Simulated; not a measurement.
`B[SiH](N)Cl` + `C=N` → `C=N[SiH](N)Cl` + BH₃ at 700 K and 1 bar (cleavage of the Si–B bond).

Computed with an electronic-structure code on PBE0-D4/def2-TZVP structures; ΔE is electronic, products minus reactants. CBS: MP2 limit from def2 TZ/QZ plus the TZ coupled-cluster correction, frozen cores. This one scheme is used for every species. One conformer a species, not always the lowest. Close contacts that the SMILES don't draw, and that count in the energies: Cl···B 2.18 Å in `B[SiH](N)Cl`.

```tsv
species	CCSD(T)/CBS energy (Eh)	H − E (kJ/mol)	S (J/(mol·K))
`B[SiH](N)Cl`	-831.40661	223.5	432.9
`C=N`	-94.52360	135.6	268.6
`C=N[SiH](N)Cl`	-899.40674	255.7	470.2
BH₃	-26.55200	96.5	225.0
```

H − E and S are ideal-gas, rigid-rotor, harmonic terms from PBE0-D4/def2-TZVP, for one conformer and one mirror image of each species. 1 Eh = 2625.50 kJ/mol, R = 8.31446 J/(mol·K).

By hand: ΔE, ΔH, ΔS and ΔG.

ΔE = (-899.40674) + (-26.55200) − (-831.40661) − (-94.52360) = -0.02853 Eh = -74.9 kJ/mol. Δ(H − E) = 255.7 + 96.5 − 223.5 − 135.6 = -6.9, so ΔH = -81.8 kJ/mol. ΔS = 470.2 + 225.0 − 432.9 − 268.6 = -6.3 J/(mol·K). ΔG = -81.8 − 700 × (-6.3)/1000 = -77.4 kJ/mol.

By hand: the equilibrium constant, and the temperature at which ΔG would vanish if ΔH and ΔS stayed fixed.

log₁₀ K = −ΔG/(RT ln 10) = 5.8. ΔG = 0 at ΔH/ΔS = 12984 K, far beyond where these terms or the molecules hold.

The number of gas molecules stays the same, so ΔS is small and ΔH decides. A doubt of 5 kJ/mol in ΔE shifts log₁₀ K by 0.4 here. Other conformers and mirror images would add mixing entropy, several J/(mol·K) or more a flexible species. These are equilibria of isolated gas molecules and say nothing of rates. Largest T1 diagnostic: 0.012 (customary marks: 0.02 for closed shells, 0.045 for open ones).

Wall times of runs on species here (4 to 10 atoms): PBE0-D4/def2-TZVP relaxation (4 runs), 2 to 68 s each; PBE0-D4/def2-TZVP vibrational analysis (4 runs), 3.5 s to 2.2 min each. They ran on 2 to 4 threads of AMD EPYC 9B14 or Arm Neoverse V2 (where recorded). Some hosts were shared, and the program was a development build.
